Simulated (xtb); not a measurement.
1-butanol (C4H10O), SMILES CCCCO. All values are semi-empirical tight-binding results from xtb (GFN2-xTB unless named), good for trends rather than for accurate numbers. The structure is a stationary point at GFN2-xTB. One conformer was computed; it need not be the lowest.

Optimised geometry:

Bonded distances (Å): C1–C2 1.524, C1–H6 1.088, C1–H7 1.088, C1–H8 1.088, C2–C3 1.525, C2–H9 1.093, C2–H10 1.093, C3–C4 1.525, C3–H11 1.091, C3–H12 1.091, C4–O5 1.412, C4–H13 1.100, C4–H14 1.100, O5–H15 0.962. Angles (°): C2–C1–H6 110.5, C2–C1–H7 110.6, C2–C1–H8 110.5, H6–C1–H7 108.4, H6–C1–H8 108.3, H7–C1–H8 108.4, C1–C2–C3 111.6, C1–C2–H9 109.4, C1–C2–H10 109.4, C3–C2–H9 109.4, C3–C2–H10 109.3, H9–C2–H10 107.6, C2–C3–C4 112.1, C2–C3–H11 110.1, C2–C3–H12 110.1, C4–C3–H11 108.4, C4–C3–H12 108.4, H11–C3–H12 107.6, C3–C4–O5 108.5, C3–C4–H13 109.7, C3–C4–H14 109.7, O5–C4–H13 110.4, O5–C4–H14 110.4, H13–C4–H14 108.1, C4–O5–H15 109.2.

```yaml
point_group_as_xtb_finds_it: Cs
orbital_gap: 12.11 eV
dipole_moment: 1.69 D
zero_point_energy: 84.4 kcal/mol
G − E(el) at 298.15 K (modified RRHO): 65.3 kcal/mol
static polarisability (D4 model): 56.5 bohr³
solvation energy, GFN2-xTB/ALPB(water): -4.7 kcal/mol
solvation energy, GFN2-xTB/ALPB(thf): -7.4 kcal/mol
```

Computed IR lines (harmonic; lines under 4 % of the strongest left out, lines within 3 cm⁻¹ merged):
ν (cm⁻¹): 292 (vs), 420 (w), 778 (w), 939 (w), 1078 (m), 1105 (w), 1162 (w), 1217 (m), 1287 (m), 1357 (w), 1384 (w), 2849 (s), 2883 (m), 2963 (m), 2979 (m), 2990 (m), 3000 (m), 3035 (s), 3041 (m), 3565 (w) (against the strongest line: vs over 80 %, s over 45 %, m over 15 %, w over 4 %, vw less)

Computed atomic charges and the Wiberg bond orders between heavy atoms:
charges (e) C1 -0.10, C2 -0.06, C3 -0.07, C4 0.09, O5 -0.44, H6 0.04, H7 0.04, H8 0.04, H9 0.03, H10 0.03, H11 0.05, H12 0.05, H13 0.01, H14 0.01, H15 0.28. Bond orders C1–C2 1.02, C2–C3 1.01, C3–C4 1.00, C4–O5 0.99.
